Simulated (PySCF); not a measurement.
All of these have the formula C8H9N. Method used: TDDFT PBE0/def2-SVPD, vertical, gas phase, core orbitals frozen in the response in PySCF 2.14.0, density-fitted response routines. Geometries: GFN2-xTB; one conformer of each isolated species. Triplets are in the Tamm–Dancoff approximation.

A. `Nc1cccc2c1CC2`
B. `C(C/C(C=C)=C/C=C)#N`
C. `[H]/N=C\C1=CC=CC=CC1`

Lowest singlet levels (six at most, fewer where fewer were computed) with oscillator strengths:

1. 304 nm (f 0.050); 285 nm (f 0.139); 260 nm (f 0.030); 211 nm (f 0.267); 208 nm (f 0.014); 195 nm (f 0.015); T1 2.76 eV
2. 247 nm (f 0.020); 229 nm (f 0.014); 221 nm (f 0.122); 202 nm (f 0.003); 201 nm (f 0.002); 194 nm (f 0.187); T1 3.91 eV
3. 261 nm (f 0.837); 218 nm (f 0.001); 201 nm (f 0.007); 199 nm (f 0.018); 192 nm (f 0.033); 190 nm (f 0.027); T1 2.53 eV

Question: Match each spectrum to its molecule.

Answer: 1 = C, 2 = A, 3 = B.
- A: S1 at 5.02 eV, HOMO→LUMO (77%), HOMO-1→LUMO+1 (18%); Löwdin shares by element: HOMO carbon 43% or more, nitrogen 25% (atoms not listed hold the other 32%); LUMO carbon 68% or more (atoms not listed hold the other 32%); HOMO -5.88 and LUMO 0.25 eV.
- B: S1 at 4.75 eV, HOMO→LUMO (98%); Löwdin shares by element: HOMO carbon 68% or more (atoms not listed hold the other 32%); LUMO carbon 65% or more (atoms not listed hold the other 35%); HOMO -6.71 and LUMO -1.84 eV.
- C: S1 at 4.08 eV, HOMO-1→LUMO (48%), HOMO→LUMO (44%); Löwdin shares by element: HOMO carbon 56% or more (atoms not listed hold the other 44%); LUMO carbon 41% or more, nitrogen 14% (atoms not listed hold the other 45%); HOMO -6.77 and LUMO -1.83 eV.

Run times: 3 timed runs behind this (TDDFT PBE0/def2-SVPD; inputs of 18 atoms) took 53 s to 1.9 min of wall time each, on one thread of various Arm Neoverse and Intel Xeon processors. The hosts were shared with other jobs, which can slow a run.
